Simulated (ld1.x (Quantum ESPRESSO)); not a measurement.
## Pseudopotential generation for einsteinium: TM, PBE, scalar-relativistic.

einsteinium, norm-conserving Troullier–Martins (Kleinman–Bylander form), made with ld1.x (Quantum ESPRESSO) 7.5 (PBE, scalar-relativistic). Core [Xe] 4f14 5d10, reference 5f11 6s2 6p6 6d0 7s0 7p0 (charge +2). Waves: 6s (bound): rc 2.24 bohr; 6p (bound): rc 1.80 bohr; 5f (bound): rc 0.90 bohr; 6d (bound, empty): rc 2.40 bohr. Local part: the d channel. Core correction: a·sin(br)/r model core inside 0.60 bohr.

All-electron outer shells of the reference configuration (PBE, scalar-relativistic, ld1.x):

```
shell  level (eV)  outermost node (bohr)  outermost maximum (bohr)
   5p     -286.56                   0.36                      0.62
   5d     -145.95                   0.38                      0.69
   6s      -72.77                   0.67                      1.17
   6p      -39.05                   0.77                      1.43
   5f      -19.02                   0.38                      0.84
   7s      -15.57                   1.52                      2.91
   6d      -13.07                   0.93                      2.13
   7p       -9.98                   1.95                      3.88
```

Q: Estimate the cutoffs (Ry, on a coarse ladder) from which the occupation-weighted sum of valence levels, in a spherical-Bessel basis at the reference potential, stays within 10 and 1 mRy of its value at 400 Ry.

A: 230 Ry and over 300 Ry.

Q: What does a ghost test show?

A: No extra level below or beside the all-electron valence levels (s, p, f, d tested).

Q: Which valence shell sets the plane-wave cutoff?

A: 5f: its level needs 230 Ry to come within 1 mRy, against 60 Ry for 6p.

Q: Tests: 5f11 6s2 6p6 6d0 7s2 7p0; 5f11 6s2 6p6 6d0 7s1 7p0; 5f10 6s2 6p6 6d0 7s0 7p0; 5f11 6s2 6p6 6d0.5 7s1.5 7p0; 5f10 6s2 6p6 6d0 7s2 7p0; 5f10 6s2 6p6 6d1 7s1 7p0; 5f11 6s2 6p6 6d1 7s1 7p0. Which has the largest error in its energy relative to the reference configuration, and how large is it?

A: 5f10 6s2 6p6 6d0 7s2 7p0, with +2902 meV (all-electron minus pseudo) on -8.54 eV.

The run behind this needed 3.3 s on one thread (processor not recorded).
